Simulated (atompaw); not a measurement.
# PBEsol PAW (atompaw) dataset for iron (Fe), non-relativistic all-electron reference.

atompaw 4.2.0.5 input, output lines left out:

```
Fe 26
GGA-PBESOL loggrid 1500 logderivrange -6 5 276
4 4 3 0 0 0
4 0 1
4 1 1
3 2 6
0 0 0
c
c
c
v
c
v
v
v
2
2.55 2.15 1.70 1.75
y
0.4
n
n
y
-0.1
n
custom polynom vanderbiltortho besselshape
bessel
2.55
2.55
1.20
0.35
1.10
1.10
```

All-electron outer shells of the reference configuration (PBEsol, non-relativistic, ld1.x):

```
shell  level (eV)  outermost node (bohr)  outermost maximum (bohr)
   3s      -93.39                   0.33                      0.71
   3p      -61.21                   0.30                      0.72
   3d       -9.43                      –                      0.71
   4s       -6.24                   1.01                      2.41
   4p       -2.12                   1.10                      3.21
```

Does the generator finish with these settings?

Yes, a potential is produced.

Estimate the cutoffs (Ry, on a coarse ladder) from which the occupation-weighted sum of valence levels, in a spherical-Bessel basis at the reference potential, stays within 10 and 1 mRy of its value at 400 Ry.

230 Ry and over 300 Ry.

Does the potential have ghost states?

No extra level below or beside the all-electron valence levels (s, p, d, f tested).

Is the overlap operator S = 1 + Σ q|β⟩⟨β| positive definite (Bessel basis up to 400 Ry)?

Yes: its lowest eigenvalue is 0.09 (s channel).

Which valence shell sets the plane-wave cutoff?

4p: its level needs over 300 Ry to come within 1 mRy, against 120 Ry for 3d.

Run time: the atompaw run behind this took 0.58 s of wall time on one thread (processor not recorded).
